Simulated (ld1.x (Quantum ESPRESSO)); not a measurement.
# Configuration tests for Cf (Z = 98) (TM)

```json
{
  "Element": "Cf",
  "Generator": "ld1.x (Quantum ESPRESSO) 7.5",
  "Type": "norm-conserving Troullier–Martins (Kleinman–Bylander form)",
  "Functional": "PBE",
  "Relativity": "scalar-relativistic",
  "Frozen core": "[Rn] 5f9",
  "Valence charge": "3",
  "Reference configuration": "6d1 7s2 7p0",
  "Partial waves": "7p (bound, empty): rc 4.20 bohr; 6d (bound): rc 3.60 bohr; 6f channel at 0.45 Ry: rc 4.30 bohr; 7s (bound): rc 3.45 bohr",
  "Local potential": "the s channel",
  "Core correction": "a·sin(br)/r model core inside 3.40 bohr"
}
```

Energies are relative to the spin-unpolarised reference configuration 6d1 7s2 7p0; without spin polarisation the order of configurations can differ from experiment.

| valence configuration | charge | ΔE all-electron (eV) | error AE − PS (meV) |
| --- | --- | --- | --- |
| 6d1 7s1 7p0 | +1 | 7.366 | -21 |
| 6d1 7s0 7p0 | +2 | 20.575 | -60 |
| 6d1 7s1.5 7p0 | +0.5 | 2.996 | -5.1 |
| 6d1.5 7s1.5 7p0 | 0 | 1.453 | +1.0 |
| 6d0 7s2 7p1 | 0 | 1.159 | +9.1 |
| 6d1 7s0 7p1 | +1 | 12.086 | -57 |
| 6d2 7s1 7p0 | 0 | 2.928 | +7.9 |

Run time: the run behind this took 1.8 s of wall time on one thread (processor not recorded).
